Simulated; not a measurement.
One start relaxed at several levels (unnamed code in def2-TZVP with def2 ECPs; no orbitals frozen; PBE restricted, r2SCAN restricted, B3LYP (VWN5) restricted, PBE0 restricted, CCSD(T) restricted): PtH2, multiplicity 1.

```xyz
3

Pt    -0.0456     0.0048    -0.2756
H      1.6417     0.0414     0.1425
H     -1.5960    -0.0463     0.1331
```
Charge 0, spin multiplicity 1.

CCSD(T) started from a stationary point reached with PBE0/def2-TZVP with def2 ECPs. Bonds are judged by distance (1.2 times the sum of covalent radii, 1.32 for bridging hydrogen, 1.5 where pieces are held stiffly; atoms across a flat four-ring of two O, N, S or halogen bridges, and doubly bridged s-block atoms, are not joined).

```
level         first stationary point  lowering from it (kcal/mol)        final structure  point group  Pt–H bonds (Å)  lowest mode (cm⁻¹)  rough cost (core-s, shared machine)
------------  ----------------------  ---------------------------  ---------------------  -----------  --------------  ------------------  -----------------------------------
PBE                          minimum                          0.0  same bonds, bent, 86°          C2v           1.519                 787                                    9
r2SCAN                       minimum                          0.0  same bonds, bent, 86°          C2v           1.508                 812                                   10
B3LYP (VWN5)                 minimum                          0.0  same bonds, bent, 86°          C2v           1.519                 801                                   10
PBE0                         minimum                          0.0  same bonds, bent, 85°          C2v           1.510                 807                                   10
CCSD(T)                      minimum                          0.0  same bonds, bent, 86°          C2v           1.510                 804        30 (from a pre-relaxed start)
```

No other multiplicity that converged ends lower. Spin–orbit coupling is left out, which matters for heavy atoms.
CCSD(T): Frozen orbitals beyond the core potentials: 0.
